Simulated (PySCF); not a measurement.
BO, charge +1, singlet, geometry from GFN2-xTB (a state made from the parent by changing its charge), atoms displaced at random by about 0.08 Å a coordinate. Base run: TPSS/def2-SVP, gradient (PySCF).

Input for PySCF:
```python
from pyscf import gto, scf, dft

mol = gto.M(
    atom='''
B     0.050618   -0.060612   -0.756981
O    -0.050561   -0.019262    0.486687
''',
    basis='def2-svp',
    charge=1,
    spin=0,
    verbose=4,
)

mf = dft.RKS(mol)
mf.xc = 'tpss'
mf.kernel()
g = mf.nuc_grad_method()
grad = g.kernel()
```

The coordinate followed is y of atom 1.

The base run was repeated with changes; each row names its change, and settings that it needs were set with it.

```csv
change,dE/dx (Eh/bohr),net force (Eh/bohr)
base,-0.002142,0.000052
grids.level = 1; grid_response = off,-0.002128,0.001131
grid_response = on,-0.002118,0.000000
conv_tol = 1e-4,-0.002049,0.000052
finite difference step (bohr) = 1e-5; conv_tol = 1e-11,-0.002118,-
conv_tol = 1e-11,-0.002142,0.000052
conv_tol = 1e-6,-0.002143,0.000052
finite difference step (bohr) = 1e-4; conv_tol = 1e-11,-0.002118,-
finite difference step (bohr) = 0.05; conv_tol = 1e-11,-0.002131,-
grids.level = 0; grid_response = on,-0.001956,0.000000
grids.level = 5; grid_response = off,-0.002145,0.000002
density fitting = on; auxbasis_response = off,-0.002149,0.003017
```

The net force is zero for an exact gradient.
